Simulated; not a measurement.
Reaction (redistribution): `CN([SiH2]O)[SiH2]O` + `COBO` → `CN([SiH3])[SiH2]O` + `OBOCO`

Computed with an electronic-structure code on PBE0-D4/def2-TZVP structures; ΔE is electronic, products minus reactants. CBS: MP2 limit from def2 TZ/QZ plus the TZ coupled-cluster correction, frozen cores. DFT in def2-TZVPP. B3LYP here is the variant with VWN-RPA as its local correlation; programs differ in this. One conformer a species, not always the lowest.

`CN([SiH2]O)[SiH2]O`:

Z-matrix (Å, degrees):
```
C
N 1 1.461
H 1 1.095 2 110.7
H 1 1.095 2 112.2 3 120.5
H 1 1.093 2 110.8 3 -119.1
Si 2 1.734 1 116.6 3 -42.1
Si 2 1.710 1 120.5 3 137.8
O 6 1.638 2 108.7 1 169.0
H 6 1.485 2 113.1 1 -73.2
H 6 1.490 2 106.6 1 45.9
O 7 1.662 2 107.6 1 -130.2
H 7 1.487 2 106.9 1 -10.1
H 7 1.489 2 114.8 1 111.4
H 8 0.965 6 114.3 2 -37.5
H 11 0.960 7 115.8 2 -156.9
```

`COBO`:

Cartesian coordinates in Å:
```
C -1.074 0.450 -0.695
O -0.365 -0.139 0.372
B 0.984 -0.272 0.345
O 1.622 -0.847 1.394
H -0.401 0.780 -1.491
H -1.633 1.311 -0.322
H -1.781 -0.276 -1.103
H 1.638 0.108 -0.585
H 1.010 -1.116 2.086
```

`CN([SiH3])[SiH2]O`:

Z-matrix (Å, degrees):
```
C
N 1 1.461
H 1 1.095 2 111.0
H 1 1.094 2 110.6 3 -118.7
H 1 1.096 2 112.4 3 120.6
Si 2 1.730 1 116.0 3 -47.9
Si 2 1.719 1 119.4 3 139.7
H 6 1.483 2 108.5 1 179.4
H 6 1.490 2 109.8 1 58.6
H 6 1.491 2 111.6 1 -59.9
O 7 1.648 2 116.0 1 84.5
H 7 1.477 2 108.4 1 -158.6
H 7 1.489 2 106.0 1 -36.3
H 11 0.958 7 118.2 2 -75.3
```

`OBOCO`:

Cartesian coordinates in Å:
```
O 1.556 1.195 -1.403
B 0.417 0.663 -0.897
O 0.429 0.325 0.418
C -0.672 -0.337 0.988
O -0.543 -1.716 0.899
H 1.474 1.428 -2.328
H -0.571 0.509 -1.566
H -1.596 -0.084 0.461
H -0.728 0.001 2.028
H 0.233 -1.981 1.401
```

```
             level  ΔE (kJ/mol)  difference from CCSD(T)/CBS
            PBE-D4        148.0                        -13.4
         r2SCAN-D4        159.0                         -2.4
          B3LYP-D4        158.5                         -2.9
           ωB97X-V        153.4                         -8.0
            B2PLYP        159.0                         -2.4
               PBE        145.6                        -15.8
             B3LYP        154.6                         -6.8
     HF/def2-TZVPP        156.2                         -5.2
SCS-MP2/def2-TZVPP        160.3                         -1.1
CCSD(T)/def2-TZVPP        157.1                         -4.3
     HF/def2-QZVPP        157.2                         -4.2
    MP2/def2-QZVPP        166.8                          5.4
SCS-MP2/def2-QZVPP        163.1                          1.7
      HF/CBS(def2)        157.3                         -4.1
     MP2/CBS(def2)        168.3                          6.9
    CCSD/CBS(def2)        162.1                          0.7
       CCSD(T)/CBS        161.4                            0
```

Largest T1 diagnostic among the species: 0.013.

The D4 term adds +3.9 kJ/mol with B3LYP and +2.0 kJ/mol with PBE0; it sums over pairs of atoms, weighted by their polarisabilities, and B3LYP, whose exchange is more repulsive, gets the larger term. From PBE to PBE0 (25 % exact exchange), in def2-TZVPP and without D4, ΔE moves by +4.6 kJ/mol.

CCSD(T)/CBS has its own doubt, a few kJ/mol and more with outer-core shells, so smaller differences from it don't rank the levels.

Wall times of runs on species here (9 to 15 atoms): PBE-D4/def2-TZVPP single point (4 runs), 1 to 14 s each on 2 to 4 threads, plus one NVIDIA H100 GPU for 2 of the runs; B3LYP-D4/def2-TZVPP single point (4 runs), 1.6 to 10 s each on 2 to 4 threads, plus one NVIDIA H100 GPU for 2 of the runs; r2SCAN-D4/def2-TZVPP single point (4 runs), 1.6 to 10 s each on 2 to 4 threads, plus one NVIDIA H100 GPU for 2 of the runs; MP2/def2-QZVPP single point (4 runs), 8.5 to 13 s each on 2 to 4 threads, plus one NVIDIA H100 GPU for 2 of the runs; CCSD(T)/def2-TZVPP single point (4 runs), 11 to 45 s each on 2 to 4 threads, plus one NVIDIA H100 GPU for 2 of the runs; PBE0-D4/def2-TZVP vibrational analysis, 74 s on 2 threads. They ran on AMD EPYC 7R13 or Intel Xeon 6975P-C (where recorded). Some hosts and some GPUs were shared with other jobs. The program was a development build.
